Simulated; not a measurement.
Values are calculated unless marked as measured or tabulated.
How relativity changes the ionisation of the astatine ion At+ ([Hg] 6p4) to At2+ ([Hg] 6p3). Spin-unpolarised spherical Kohn-Sham, PBEsol, point nucleus unless stated (finite: rms radius 5.5391 fm), a radial shooting solver on a logarithmic mesh with Libxc functionals. A level marked "c x" has the speed of light scaled by that factor and shares open shells by 2j + 1; other Dirac levels either fill j = l - 1/2 first or share by 2j + 1.

level                               E(At+) (hartree)  E(At2+) (hartree)  IE (eV)   HOMO  <r> HOMO (bohr)
non-rel.                                 -21265.5148        -21264.8300   18.636     6p            2.529
scalar-rel.                              -22861.6055        -22860.9162   18.757     6p            2.469
scalar-rel., finite nucleus              -22853.6263        -22852.9369   18.760     6p            2.469
Dirac, 2j+1 shares                       -22921.2684        -22920.5705   18.990  6p3/2            2.559
Dirac, low j first                       -22921.3508        -22920.7095   17.452  6p3/2            2.573
Dirac, 2j+1 shares, finite nucleus       -22913.1715        -22912.4735   18.993  6p3/2            2.559
Dirac, c x 1.5                           -21914.1281        -21913.4392   18.745  6p3/2            2.539
Dirac, c x 2                             -21616.6347        -21615.9478   18.691  6p3/2            2.534
Dirac, c x 10                            -21278.9535        -21278.2686   18.638  6p3/2            2.529

NIST Atomic Spectra Database: 17.88 eV (semi-empirical). The relativistic part of the total energy of At+ is -1648 hartree (Dirac, 2j+1 shares, finite nucleus), 7.7 % of the non-relativistic value. Spin polarisation and multiplet splitting of open shells are left out at every level.

Beside tabulated values, note that relativity, absent from the non-relativistic runs, is large for the heavy elements, and spin-unpolarised runs miss the spin-polarisation part of the exchange energy of open shells, and scalar-relativistic runs lack spin-orbit coupling.

Time and hardware: 18 timed runs behind this took 0.17 to 0.26 s of wall time each (median 0.24 s), on one thread (processor not recorded).
